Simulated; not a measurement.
Results of a calculation; reference values are marked as such.
Species: Bh IV. Configuration: [Hg] 5f14 6p5 6d4 6f1 (not the ground configuration).

Level of theory: Dirac Kohn-Sham, PBE, spin-unpolarised, spherical densities, point nucleus; open shells are shared between the two j in proportion to 2j + 1 (a radial shooting solver on a logarithmic mesh with Libxc functionals).

Energy parts (hartree):
part                        energy
total                  -41880.7976
kinetic                 57879.4485
electron-nucleus      -114126.7642
Hartree                 15007.5644
exchange-correlation     -641.0464

Orbitals (lengths in bohr, moments of r in powers of bohr; <r^-3> diverges for s and p1/2):
| orbital | occ. | eigenvalue (hartree) | <r^-3> |
|---|---|---|---|
| 1s1/2 | 2 | -6254.918 | - |
| 2s1/2 | 2 | -1244.205 | - |
| 2p1/2 | 2 | -1203.737 | - |
| 2p3/2 | 4 | -894.2822 | 62070 |
| 3s1/2 | 2 | -329.6196 | - |
| 3p1/2 | 2 | -311.5907 | - |
| 3p3/2 | 4 | -237.5167 | 16500 |
| 3d3/2 | 4 | -211.4655 | 2979 |
| 3d5/2 | 6 | -198.1566 | 2062 |
| 4s1/2 | 2 | -92.43010 | - |
| 4p1/2 | 2 | -84.03823 | - |
| 4p3/2 | 4 | -63.32986 | 4725 |
| 4d3/2 | 4 | -50.84167 | 826.9 |
| 4d5/2 | 6 | -47.35682 | 553.3 |
| 4f5/2 | 6 | -30.92226 | 148.0 |
| 4f7/2 | 8 | -29.91784 | 135.2 |
| 5s1/2 | 2 | -23.69312 | - |
| 5p1/2 | 2 | -20.11243 | - |
| 5p3/2 | 4 | -14.42244 | 1289 |
| 5d3/2 | 4 | -9.37052 | 199.5 |
| 5d5/2 | 6 | -8.54981 | 130.5 |
| 5f5/2 | 6 | -2.75527 | 23.29 |
| 5f7/2 | 8 | -2.60352 | 20.79 |
| 6s1/2 | 2 | -4.92997 | - |
| 6p1/2 | 1.66667 | -3.74723 | - |
| 6p3/2 | 3.33333 | -2.68450 | 226.7 |
| 6d3/2 | 1.6 | -1.37824 | 22.31 |
| 6d5/2 | 2.4 | -1.28868 | 14.12 |
| 6f5/2 | 0.428571 | -0.45447 | 0.5896 |
| 6f7/2 | 0.571429 | -0.45071 | 0.5486 |

The highest occupied level is 6f7/2 at -12.264 eV. Summed over all electrons, <r^2> = 65.50 bohr^2, which gives a Langevin (diamagnetic) susceptibility term of -51.9 x 10^-6 cm^3/mol.

Run on one thread of a shared host, so times are rough (Intel(R) Xeon(R) Platinum 8488C): 0.24 s of CPU time, 0.26 s wall, 14 iterations on 2546 mesh points.
